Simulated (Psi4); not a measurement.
## Extrapolating along a basis family

System: C2H6NO (SMILES CC([NH3+])=O), charge +1, singlet, at a GFN2-xTB geometry. Level: R2SCAN/cc-pVDZ in Psi4. Sums are taken with unrounded values, so a last digit can differ.

Input for Psi4:
```
memory 2 GB

molecule {
1 1
O     0.41974200    1.33598813    0.18594172
C    -0.05433820    0.28311540    0.03863750
N     1.00959146   -0.91424379   -0.16218644
C    -1.41945678   -0.23474152    0.00307779
H     0.77324402   -1.74122776    0.39821567
H    -2.11338732    0.59558687   -0.12576523
H    -1.57243450   -0.96617115   -0.78766538
H    -1.65640409   -0.71484187    0.95515845
H     1.93981953   -0.56467732    0.10965851
H     1.04685615   -1.18711072   -1.15212253
}

set {
  basis cc-pvdz
}

energy('r2scan')
print_variables()
```

The same job in three bases:

```
basis    X  SCF energy (Eh)
-------  -  ---------------
cc-pVDZ  2      -209.435136
cc-pVTZ  3      -209.502110
cc-pVQZ  4      -209.517211
```

### Question
Estimate the basis-set limit.

### Answer
For E(X) = E∞ + A exp(-bX) three points give E∞ = E3 - (E3 - E2)²/(E1 + E3 - 2 E2) = -209.517211 - (-0.015101)²/(0.051873) = -209.52161 Eh, so the largest basis still lies 4.4 mEh above this estimate. The second step gains 0.23 of the first. The exponential form is used since the steps shrink steadily here. These limits are estimates from the fitted forms, not computed values.
